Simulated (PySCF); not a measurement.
C₃H₅O₂, doublet, at a GFN2-xTB geometry.

PySCF was given this input:
```python
from pyscf import gto, scf

mol = gto.Mole()
mol.atom = '''
    C    -1.800248   -0.162872    0.126848
    C    -0.524674   -0.782183    0.658867
    O     0.535362    0.242282    0.785585
    C     1.190524    0.622180   -0.237448
    O     1.208641    0.346411   -1.402776
    H    -1.636326    0.239018   -0.870701
    H    -2.132824    0.640242    0.780131
    H    -2.578090   -0.920513    0.074137
    H    -0.645380   -1.166720    1.671533
    H    -0.153022   -1.564319   -0.007173
'''
mol.basis = 'pc-1'
mol.charge = 0
mol.spin = 1
mol.verbose = 3
mol.build()

mf = scf.UHF(mol)
mf = mf.density_fit(auxbasis='def2-universal-jkfit')
mf.kernel()
```

Q: What does this run give for the HOMO energy, dipole moment, Mulliken (on the basis functions themselves) charges in atom order, <S^2>, number of basis functions?

A: 
The HOMO energy is -10.58 eV and the dipole moment is 3.69 D. The Mulliken (on the basis functions themselves) charges in atom order comes out as C1 -0.26, C2 0.12, O3 -0.61, C4 0.61, O5 -0.48, H6 0.13, H7 0.12, H8 0.11, H9 0.13, H10 0.13 and the <S^2> comes out as 0.761. The number of basis functions comes out as 95.

These values belong to the state on which the SCF converged, which isn't shown to be the lowest.
